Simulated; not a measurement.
Kinetic energies: the exact non-interacting value of the Kohn-Sham orbitals and orbital-free approximations, in hartree. Species: N [He] 2s2 2p3; K4+ [Ne] 3s2 3p3; Mc [Rn] 5f14 6d10 7s2 7p3. All-electron calculation, non-relativistic Kohn-Sham, PBE, spin-polarised, spherical densities, point nucleus. Program: a radial shooting solver on a logarithmic mesh with Libxc functionals. Every spin shell is full or empty, so the densities are truly spherical. Functionals are evaluated on that one density, not self-consistently.

\begin{tabular}{lrrr}
functional & N & K4+ & Mc \\ \hline
exact & 54.3823 & 593.953 & 43582.6 \\
Thomas-Fermi & 49.393 & 552.13 & 41795 \\
von Weizsacker & 44.043 & 346.31 & 13650 \\
TF + vW & 93.435 & 898.44 & 55445 \\
TF + vW/9 & 54.286 & 590.61 & 43311 \\
TF + vW/5 & 58.201 & 621.39 & 44525 \\
LC94 & 54.443 & 594.81 & 43599 \\
APBEK & 54.487 & 595.51 & 43603 \\
revAPBEK & 54.835 & 597.49 & 43652 \\
Perdew 92 & 54.296 & 590.68 & 43314 \\
Thakkar & 54.491 & 593.24 & 43201 \\
Pearson & 52.649 & 585.35 & 43261 \\
LKT & 78.815 & 766.75 & 49636 \\
PG1 & 75.041 & 733.42 & 48285 \\
DePristo-Kress & 53.980 & 594.32 & 43493 \\
Ernzerhof & 55.070 & 594.09 & 43386 \\
\end{tabular}

Cost: 3 timed runs behind this needed 0.24 to 0.75 s of wall time each, on one thread (processor not recorded).
